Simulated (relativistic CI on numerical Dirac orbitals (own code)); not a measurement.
**Calculated levels, Lv V**

These numbers are calculated, not measured: Dirac-Coulomb-Breit CI, orbitals from a KLI potential per configuration, model QED (radiative potential, 1s self-energy scaled to tabulated hydrogen-like ionisation energies up to Z = 110 and extrapolated), valence Slater integrals scaled by 0.85, P86 correlation energy added to each configuration (own radial code, finite nucleus).

Configuration list (outside the closed core [Rn] 5f14): 6d10 7s2, 6d10 7s 7p, 6d10 7s 7d, 6d9 7s2 7p, 6d9 7s2 6f, 6d10 7s 7f, 6d10 7s 8s, 6d10 7s 6f, 6d10 7s 8p, 6d10 7p2, 6d9 7p3, 6d9 6f 7p2, 6d10 7d2, 6d9 7p 7d2, 6d9 6f 7d2. Double excitations out of closed p, d and f shells are left out; levels of such configurations are missing from the list, as are those of other unlisted configurations, and high levels can miss mixing partners.

| No. | Configuration | Term | J | E (eV) | % | Next component (%) | jj configuration (%) |
| --- | --- | --- | --- | --- | --- | --- | --- |
| 1 | 6d10 7s2 | 1S | 0 | 0.0000 | 99 | 1 6d10 7p2 1S | closed (99) |
| 2 | 6d10 7s 7p | 3P° | 0 | 10.2737 | 99 |  | 7s 7p1/2 (99) |
| 3 | 6d10 7s 7p | 3P° | 1 | 11.3036 | 75 | 22 1P° | 7s 7p1/2 (96) |
| 4 | 6d9 7s2 7p | 3P° | 2 | 16.7157 | 53 | 30 3D° | 6d5/2^5 7p1/2 (96) |
| 5 | 6d9 7s2 7p | 3F° | 3 | 17.2117 | 47 | 33 1F° | 6d5/2^5 7p1/2 (100) |
| 6 | 6d10 7s 7p | 3P° | 2 | 21.2264 | 92 | 4 6d9 7s2 7p 3F° | 7s 7p3/2 (92) |
| 7 | 6d9 7s2 7p | 3F° | 2 | 22.0948 | 74 | 17 1D° | 6d3/2^3 6d5/2^6 7p1/2 (96) |
| 8 | 6d10 7s 7p | 1P° | 1 | 22.3313 | 52 | 21 3P° | 7s 7p3/2 (73) |
| 9 | 6d9 7s2 7p | 3D° | 1 | 23.6827 | 39 | 23 3P° | 6d3/2^3 6d5/2^6 7p1/2 (70) |
| 10 | 6d10 7p2 | 3P | 0 | 26.3160 | 72 | 27 1S | 7p1/2^2 (99) |
| 11 | 6d9 7s2 7p | 3F° | 4 | 27.5772 | 98 | 1 6d9 7p3 3F° | 6d5/2^5 7p3/2 (98) |
| 12 | 6d9 7s2 7p | 1D° | 2 | 28.0418 | 49 | 37 3P° | 6d5/2^5 7p3/2 (98) |
| 13 | 6d9 7s2 7p | 1P° | 1 | 28.3851 | 63 | 30 3P° | 6d5/2^5 7p3/2 (93) |
| 14 | 6d9 7s2 7p | 3D° | 3 | 28.4471 | 71 | 26 1F° | 6d5/2^5 7p3/2 (99) |
| 15 | 6d9 7s2 7p | 3P° | 0 | 32.5256 | 99 | 1 6d9 7p3 3P° | 6d3/2^3 6d5/2^6 7p3/2 (99) |
| 16 | 6d9 7s2 7p | 3F° | 3 | 33.1231 | 49 | 40 1F° | 6d3/2^3 6d5/2^6 7p3/2 (97) |
| 17 | 6d9 7s2 7p | 3D° | 1 | 33.2385 | 46 | 42 3P° | 6d3/2^3 6d5/2^6 7p3/2 (98) |
| 18 | 6d10 7s 8s | 3S | 1 | 33.5333 | 95 | 5 6d10 7p2 3P | 7s 8s (95) |
| 19 | 6d9 7s2 7p | 3D° | 2 | 33.5978 | 54 | 22 1D° | 6d3/2^3 6d5/2^6 7p3/2 (98) |
| 20 | 6d10 7s 8s | 1S | 0 | 34.2838 | 99 |  | 7s 8s (99) |
| 21 | 6d10 7s 7d | 1D | 2 | 34.5213 | 58 | 30 6d10 7p2 1D | 7p1/2 7p3/2 (41) |
| 22 | 6d10 7s 7d | 3D | 1 | 34.9014 | 92 | 7 6d10 7p2 3P | 7s 7d3/2 (92) |
| 23 | 6d10 7s 7d | 3D | 2 | 35.1579 | 94 | 3 6d10 7p2 1D | 7s 7d3/2 (65) |
| 24 | 6d10 7p2 | 3P | 1 | 35.5764 | 88 | 8 6d10 7s 7d 3D | 7p1/2 7p3/2 (88) |
| 25 | 6d10 7s 7d | 3D | 3 | 35.7551 | 100 |  | 7s 7d5/2 (100) |
| 26 | 6d10 7s 6f | 3F° | 4 | 36.4129 | 98 | 1 6d9 7s2 6f 3F° | 7s 6f7/2 (98) |
| 27 | 6d10 7s 6f | 3F° | 2 | 36.4530 | 98 | 1 6d9 7s2 7p 3F° | 7s 6f5/2 (98) |
| 28 | 6d10 7s 6f | 3F° | 3 | 36.4622 | 97 | 2 6d9 7s2 7p 3F° | 7s 6f5/2 (56) |
| 29 | 6d10 7s 7d | 1D | 2 | 37.3075 | 40 | 28 6d10 7p2 1D | 7p1/2 7p3/2 (53) |
| 30 | 6d10 7s 6f | 1F° | 3 | 37.3425 | 100 |  | 7s 6f7/2 (57) |
| 31 | 6d10 7s 8p | 3P° | 0 | 37.6915 | 100 |  | 7s 8p1/2 (100) |
| 32 | 6d10 7s 8p | 3P° | 1 | 37.7808 | 70 | 30 1P° | 7s 8p1/2 (99) |
| 33 | 6d10 7s 8p | 3P° | 2 | 40.7515 | 98 | 1 6d9 7s2 6f 3P° | 7s 8p3/2 (98) |
| 34 | 6d10 7s 8p | 1P° | 1 | 40.9521 | 67 | 30 3P° | 7s 8p3/2 (97) |
| 35 | 6d9 7s2 6f | 3P° | 0 | 41.7874 | 98 | 1 6d9 6f 7p2 3P° | 6d5/2^5 6f5/2 (98) |
| 36 | 6d9 7s2 6f | 3P° | 1 | 42.0916 | 81 | 17 3D° | 6d5/2^5 6f5/2 (83) |
| 37 | 6d9 7s2 6f | 3P° | 2 | 42.4825 | 49 | 30 3D° | 6d5/2^5 6f7/2 (73) |
| 38 | 6d9 7s2 6f | 3H° | 6 | 42.4875 | 99 | 1 6d9 6f 7p2 3H° | 6d5/2^5 6f7/2 (99) |
| 39 | 6d9 7s2 6f | 3H° | 5 | 42.6995 | 53 | 45 1H° | 6d5/2^5 6f5/2 (97) |
| 40 | 6d9 7s2 6f | 3F° | 2 | 43.0488 | 38 | 37 1D° | 6d5/2^5 6f5/2 (75) |
| 41 | 6d9 7s2 6f | 3D° | 3 | 43.0872 | 52 | 41 3F° | 6d5/2^5 6f5/2 (53) |
| 42 | 6d9 7s2 6f | 3F° | 4 | 43.2327 | 75 | 12 3G° | 6d5/2^5 6f7/2 (86) |
| 43 | 6d9 7s2 6f | 1G° | 4 | 43.3613 | 45 | 37 3G° | 6d5/2^5 6f5/2 (87) |
| 44 | 6d9 7s2 6f | 3G° | 5 | 43.3983 | 82 | 13 1H° | 6d5/2^5 6f7/2 (97) |
| 45 | 6d9 7s2 6f | 1F° | 3 | 43.6547 | 51 | 22 3G° | 6d5/2^5 6f7/2 (54) |

Energies count from the lowest computed level; ° marks odd parity. Filled j subshells are mostly left out of the jj labels.

The mean weight of the leading LS term, summed over parents, in these 45 levels is 74 %, and that of the leading jj configuration (from the same eigenvectors) 88 %, so jj coupling describes them better and the LS labels are nominal.

At this charge configurations can still be misplaced by up to about 7 % of their energy. Levels and lines within the n = 5 or 6 shells can be off by up to 10 % or somewhat more, and those that change n by about 2 %, since core polarisation is missing.

LS names give the leading component of a level, which can be under half, so a name can repeat, a term be missing and a line seem to break the LS rules.

Run time: the run behind this needed 4.5 s of wall time on one thread of Arm Neoverse N1. The host was shared with other jobs.
